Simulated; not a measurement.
Results of a calculation; reference values are marked as such.
Coulomb parameter of the 5f shell of the einsteinium ion Es2+ in the model configuration [Rn] 5f10 7s1, as a second difference U = [E(n + 0.5) + E(n - 0.5) - 2 E(n)] / (0.5)^2 with all orbitals relaxed. "Bare": the charge of the atom changes with n. "Screened": the 7s shell takes up the change at fixed total charge, which measures U(5f,5f) + U(7s,7s) - 2 U(5f,7s). Level of theory: scalar-relativistic Kohn-Sham, r2SCAN, spin-unpolarised, spherical densities, finite nucleus; meta-GGA in the generalised Kohn-Sham scheme; Fermi nuclear charge, rms radius 5.85 fm (estimated from 0.836 A^(1/3) + 0.57 fm) (a radial shooting solver on a logarithmic mesh with Libxc functionals).

case               configuration  E - E(n) (eV)
start              [Rn] 5f10 7s1          0.000
bare +0.5        [Rn] 5f10.5 7s1        -10.796
bare -0.5         [Rn] 5f9.5 7s1         14.495
screened +0.5  [Rn] 5f10.5 7s0.5         -3.581
screened -0.5   [Rn] 5f9.5 7s1.5          4.635

U(bare) = 14.795 eV, U(screened by 7s) = 4.213 eV, against the Slater integral F0(5f,5f) = 22.675 eV with frozen orbitals.

Run times: 5 timed runs behind this took 0.12 to 0.13 s of wall time each (median 0.12 s), on one thread (processor not recorded).
